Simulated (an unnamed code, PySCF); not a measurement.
Stretching the Ga1–H2 bond in GaH4N (SMILES [NH2][GaH2]) (multiplicity 1 held, fragments rigid). Energies count from the point at 1.562 Å.
Geometry at that point (charge 0, multiplicity 1):
```xyz
6

Ga     0.007    -0.175    -0.342
H     -1.292    -0.077    -1.204
H      1.332    -0.909    -0.722
N     -0.027     0.656     1.281
H     -0.820     1.161     1.639
H      0.746     0.664     1.926
```

```json
[
 {"level": "U-HF/LANL2DZ", "energy at R = 4.997 Å (eV)": "2.823", "cost": "-"},
 {"level": "R-r2SCAN/cc-pVTZ", "energy at R = 4.997 Å (eV)": "5.011", "cost": "×2"},
 {"level": "U-r2SCAN/cc-pVTZ", "energy at R = 4.997 Å (eV)": "3.605", "cost": "-"},
 {"level": "R-B3LYP/cc-pVTZ", "energy at R = 4.997 Å (eV)": "5.040", "cost": "×0.8"},
 {"level": "U-wB97X-V/cc-pVTZ", "energy at R = 4.997 Å (eV)": "3.797", "cost": "-"},
 {"level": "R-MP2/cc-pVTZ", "energy at R = 4.997 Å (eV)": "5.122", "cost": "-"},
 {"level": "U-MP2/cc-pVTZ", "energy at R = 4.997 Å (eV)": "3.530", "cost": "-"},
 {"level": "R-SCS-MP2/cc-pVTZ", "energy at R = 4.997 Å (eV)": "4.850", "cost": "-"},
 {"level": "U-CCSD/cc-pVTZ", "energy at R = 4.997 Å (eV)": "3.663", "cost": "-"},
 {"level": "R-CCSD(T)/cc-pVTZ", "energy at R = 4.997 Å (eV)": "3.249", "cost": "×4"},
 {"level": "U-CCSD(T)/cc-pVTZ", "energy at R = 4.997 Å (eV)": "3.664", "cost": "-"},
 {"level": "CASSCF(2,2)/cc-pVTZ", "energy at R = 4.997 Å (eV)": "3.268", "cost": "-"},
 {"level": "SC-NEVPT2 on CASSCF(2,2)/cc-pVTZ", "energy at R = 4.997 Å (eV)": "3.513", "cost": "-"},
 {"level": "FIC-MRCISD+Q on CASSCF(2,2)/cc-pVTZ", "energy at R = 4.997 Å (eV)": "3.684", "cost": "-"}
]
```

The rows run from 2.823 (U-HF/LANL2DZ) to 5.122 eV (R-MP2/cc-pVTZ). Restricted coupled cluster breaks down on a bond stretched this far: the 3.249 eV of R-CCSD(T), below U-CCSD(T) (3.664 eV) and FIC-MRCISD+Q (3.684 eV), is a failure of the method on a closed-shell reference and not the bond's true energy.

Restricted levels (R-, RO-) in cc, def2 and unpolarised 6-31G sets keep to the state of the molecule at rest. U- levels take the lowest unrestricted solution at each point, which mixes spins at long bonds. Active spaces are followed from a long bond inwards. Levels need not reach the same state.

Cores are frozen in the correlated methods. Filled d and f shells under p-block atoms count as core. Rows in LANL2DZ carry no dispersion term and start afresh at each structure. LANL2DZ brings its own core potentials from Na on.

Doubts at one or more of the structures used: a spin-contaminated determinant (U-HF/LANL2DZ, U-r2SCAN/cc-pVTZ, U-wB97X-V/cc-pVTZ, U-MP2/cc-pVTZ, U-CCSD/cc-pVTZ, U-CCSD(T)/cc-pVTZ); a restricted determinant that unrestricted orbitals would lower (R-r2SCAN/cc-pVTZ, R-B3LYP/cc-pVTZ, R-MP2/cc-pVTZ, R-SCS-MP2/cc-pVTZ, R-CCSD(T)/cc-pVTZ); other coupled-cluster roots lie near (R-CCSD(T)/cc-pVTZ); T1 above 0.05 (R-CCSD(T)/cc-pVTZ).

Run with the unnamed code with Gaussian orbitals; PySCF for LANL2DZ rows. Each number belongs to the level named beside it.

Costs are rough ratios of core time to R-PBE/cc-pVTZ (about 2.9 s over the structures, on one shared machine); a dash marks a level with no comparable run of its own.
